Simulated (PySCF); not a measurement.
Match the calculated data to a structure.

All candidates are C7H10N2.

* Dipole: 3.92 D [CAM-B3LYP/def2-SVPD]
* Rotational structure: rotational constants A, B, C: 4.498, 0.999, 0.886 GHz [PBE0-D3(BJ)/def2-SVP]
* Polarisability: 96.3 au [CAM-B3LYP/def2-SVPD]
* UV, strongest line: among the 10 lowest singlet transitions: S8 at 7.18 eV (173 nm, f = 0.717) [TDDFT CAM-B3LYP/def2-SVPD]
* 13C NMR: chemical shifts (computed TMS as zero) by class: 167.6 (1 C), 160.9 (1 C), 129.2 (1 C), 128.0 (1 C), 33.7 (1 C), 24.2 (1 C), 19.1 (1 C) ppm [GIAO PBE0/pcSseg-1]
* NMR, other nuclei: isotropic shieldings of nuclei other than C and H, by class: -199 (1 N), -199 (1 N) ppm [GIAO PBE0/pcSseg-1]

Electronic properties: PySCF, gas phase, density fitting. Levels stand in brackets. Isolated species at its PBE0-D3(BJ)/def2-SVP geometry (one conformer only). NMR classes are plain means over equivalent atoms (diastereotopic ones count apart unless rotation or inversion swaps them), as if these changed places fast.

Question: Which candidate is it?
A. `CCc1ccc(C)nn1`
B. `CN(C)c1ccccn1`
C. `CN(C)c1cccnc1`

Answer: A. It is `CCc1ccc(C)nn1`. Numbering: `[CH3:1][CH2:2][c:3]1[cH:4][cH:5][c:6]([CH3:7])[n:8][n:9]1`. Its formula, C7H10N2, gives 4 degrees of unsaturation: 1 ring and 3 π bonds in the structure found (Kekulé form). 7 carbons fall into 7 classes; from least to most shielded: substituted aromatic carbon [C3] (167.6 ppm), substituted aromatic carbon [C6] (160.9 ppm), aromatic CH carbon [C5] (129.2 ppm), aromatic CH carbon [C4] (128.0 ppm), benzylic-type carbon [C2] (33.7 ppm), benzylic-type carbon [C7] (24.2 ppm), methyl carbon [C1] (19.1 ppm). The other shieldings belong to: -199 ppm, pyridine-type nitrogen [N8]; -199 ppm, pyridine-type nitrogen [N9]. The optimised geometry has point group C1 and is an asymmetric top.

The others, at the same levels:
- `CN(C)c1ccccn1` fails: its computed static isotropic polarisability is 101.0 au (against 96.3 au), rotational constant A is 3.591 GHz (against 4.498 GHz) and smallest rotational constant is 0.952 GHz (against 0.886 GHz).
- `CN(C)c1cccnc1` fails: it has 6 carbon classes against 7; its computed 13C shifts are 146.0 (1 C), 142.5 (1 C), 137.0 (1 C), 128.2 (1 C), 119.4 (1 C), 40.6 (2 C) ppm, strongest line among the 10 lowest singlet transitions is S4 at 5.53 eV (224 nm, f = 0.215) (against S8 at 7.18 eV) and static isotropic polarisability is 100.0 au (against 96.3 au).

Each candidate is one conformer, not necessarily the lowest. Dipoles, sizes and rotational constants follow the conformer. The torsions of the flexible species, by atom-mapped SMILES:
- `[CH3:1][CH2:2][c:3]1[cH:4][cH:5][c:6]([CH3:7])[n:8][n:9]1`: C1–C2–C3–C4 -85°
- `[CH3:1][N:2]([CH3:3])[c:4]1[cH:5][cH:6][cH:7][cH:8][n:9]1`: C1–N2–C4–C5 0°
- `[CH3:1][N:2]([CH3:3])[c:4]1[cH:5][cH:6][cH:7][n:8][cH:9]1`: C1–N2–C4–C5 -4°

Wall times with 19 atoms in the input: PBE0/pcSseg-1 NMR shielding (2 runs), 35 to 52 s each; PBE0-D3(BJ)/def2-SVP geometry optimisation (2 runs), 91 s to 2.2 min each; TDDFT CAM-B3LYP/def2-SVPD (3 runs), 2.6 to 7.4 min each. They ran on one thread (processor not recorded). Each time covers all that its run computed.
